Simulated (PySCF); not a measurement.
C4H11BO3.
Cartesian coordinates in Å at the PBE0-D3(BJ)/def2-SVP level; atoms count from 1:
```
atom  x, y, z in Å
C1     2.538    0.554    0.089
C2     1.737   -0.290   -0.878
O3     0.612   -0.869   -0.252
B4    -0.545   -0.169   -0.104
O5    -1.600   -0.732    0.546
C6    -1.491   -2.003    1.130
O7    -0.652    1.094   -0.604
C8    -1.845    1.821   -0.472
H9     1.942    1.412    0.435
H10    2.838   -0.040    0.966
H11    3.448    0.941   -0.394
H12    1.419    0.320   -1.740
H13    2.349   -1.122   -1.262
H14   -1.021   -2.729    0.448
H15   -0.890   -1.970    2.055
H16   -2.502   -2.353    1.387
H17   -2.613    1.464   -1.179
H18   -2.261    1.744    0.545
H19   -1.633    2.877   -0.694
```

Method: PBE0-D3(BJ)/def2-SVP geometry optimisation, gas phase in PySCF.

Masses are those of the commonest isotopes; rigid-rotor values at the optimised geometry. The values belong to one conformer with, in the numbering `[CH3:1][CH2:2][O:3][B:4]([O:5][CH3:6])[O:7][CH3:8]`, C1–C2–O3–B4 83°, C2–O3–B4–O5 -178°, O3–B4–O5–C6 3°, O3–B4–O7–C8 179°.

(1) Give the principal moments of inertia and the rotational constants in GHz.

(2) What kind of rotor is it?

(3) What does the inertial defect say?

(4) Which lines would a microwave search look for?

(5) Estimate the classical rotational partition function at 25 K, 298.15 K and 500 K.

Answers

(1) Ia = 210.65, Ib = 322.42, Ic = 485.37 u·Å²; 505379 MHz·u·Å²/I gives 2399, 1567 and 1041 MHz, that is A = 2.3991, B = 1.5674, C = 1.0412 GHz.

(2) An asymmetric top; Ray's κ = -0.225.

(3) Not planar: Δ = Ic − Ia − Ib = -47.71 u·Å². For a rigid frame Δ = −2 Σ m c², so Σ m c² = 23.85 u·Å² lies off the ab plane: 9.99 from hydrogen and 13.86 from heavier atoms. The atom farthest from that plane is 1.37 Å away.

(4) The dipole components are |μa| = 0.03 D, |μb| = 0.02 D, |μc| = 0.18 D. The squared components, which scale the intensities, stand as 0.02 : 0.01 : 1.00 (a : b : c). Some lines, for components of 0.1 D or more:

```
type  branch         J(Ka,Kc)    MHz  lower level (cm⁻¹)
   c       Q  2(1,2) ← 2(0,2)    488               0.255
   c       Q  3(2,2) ← 3(1,2)   1847               0.607
   c       R  1(1,0) ← 0(0,0)   3967               0.000
   c       Q  5(4,2) ← 5(3,2)   6596               1.688
   c       R  2(2,0) ← 1(1,0)   8421               0.132
   c       R  2(2,1) ← 1(1,1)   8765               0.115
   c       R  3(3,1) ← 2(2,1)  13399               0.407
   c       R  4(2,3) ← 3(1,3)  15251               0.503
   c       R  5(2,3) ← 4(1,3)  17467               0.973
   c       R  5(4,2) ← 4(3,2)  20882               1.211
   c       R  5(5,0) ← 4(4,0)  22924               1.460
   c       R  5(5,1) ← 4(4,1)  22930               1.459
```

(5) Point group C1, symmetry number σ = 1; q = (√π/σ)·√((kT/h)³/(ABC)), k/h = 20836.6 MHz/K: 10600 at 25 K, 439000 at 298.15 K, 953000 at 500 K.

Whether it is a minimum is left open (no frequencies). Constants of a rigid frame at the computed geometry: no zero-point averaging, no centrifugal distortion. A rigid rotor knows nothing of internal rotation, which can split or shift real lines. Quadrupole hyperfine structure (11B) is left out.

Run time: the PBE0-D3(BJ)/def2-SVP geometry optimisation behind this (19 atoms in its input) took 2.7 min of wall time on one thread (processor not recorded).
